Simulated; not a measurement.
Og, 118 electrons, occupied as [Rn] 5f14 6d10 7s2 7p5 6f1 (a chosen configuration; the ground configuration is not known).

Method: scalar-relativistic Kohn-Sham, SCAN, spin-polarised, spherical densities, finite nucleus; open shells are filled with parallel spins first (spin-orbit coupling, left out, can overturn this in heavy ions); meta-GGA in the generalised Kohn-Sham scheme; Fermi nuclear charge, rms radius 6.14 fm (estimated from 0.836 A^(1/3) + 0.57 fm); computed with a radial shooting solver on a logarithmic mesh with Libxc functionals.

Energy parts (Ry):
part                        energy
total                 -108330.0516
kinetic                151190.3912
electron-nucleus      -295608.2082
Hartree                 37600.0994
exchange-correlation    -1512.3340

Orbitals (lengths in bohr, moments of r in powers of bohr; r(max) is where P^2 peaks):
orbital  occ.  eigenvalue (Ry)    r(max)
1s up       1        -16383.36  0.004485
1s down     1        -16383.36  0.004485
2s up       1        -3434.599   0.03066
2s down     1        -3434.599   0.03066
2p up       3        -2469.963   0.02959
2p down     3        -2469.962   0.02959
3s up       1        -935.4094   0.08992
3s down     1        -935.4081   0.08992
3p up       3        -679.6330    0.1005
3p down     3        -679.6318    0.1005
3d up       5        -541.4903   0.08396
3d down     5        -541.4892   0.08396
4s up       1        -276.6934    0.2001
4s down     1        -276.6922    0.2001
4p up       3        -194.1182    0.2287
4p down     3        -194.1173    0.2287
4d up       5        -141.4932    0.2321
4d down     5        -141.4922    0.2321
4f up       7        -94.98770    0.1950
4f down     7        -94.98639    0.1950
5s up       1        -76.98043    0.3965
5s down     1        -76.98042    0.3965
5p down     3        -49.23289    0.4620
5p up       3        -49.22985    0.4619
5d down     5        -29.58907    0.5056
5d up       5        -29.58639    0.5056
6s down     1        -16.75236    0.7691
6s up       1        -16.74265    0.7690
5f up       7        -11.95912    0.5444
5f down     7        -11.95829    0.5444
6p down     3         -8.77753    0.9362
6p up       3         -8.76105    0.9356
6d down     5         -3.19225     1.143
6d up       5         -3.18842     1.145
7s up       1         -2.56575     1.623
7s down     1         -2.50678     1.618
7p up       3         -1.01806     2.202
7p down     2         -0.93649     2.224
6f up       1         -0.03096     16.15

The highest occupied level is 6f up at -0.421 eV. Summed over all electrons, <r^2> = 426.9 bohr^2, which gives a Langevin (diamagnetic) susceptibility term of -338 x 10^-6 cm^3/mol. The spin density at the nucleus is -222.9 e/bohr^3 (1s -3.4, 2s 1.3, 3s 2.7, 4s 4.3, 5s 13.7, 6s 27.9, 7s -269.4). The electron density at the nucleus is 7.181e+07 e/bohr^3 (large components only). Spin moment in Bohr magnetons: 2. The density falls to 0.001 e/bohr^3 at r = 4.46 bohr.

The calculation behind this took 0.45 s (wall time) on one thread (processor not recorded).
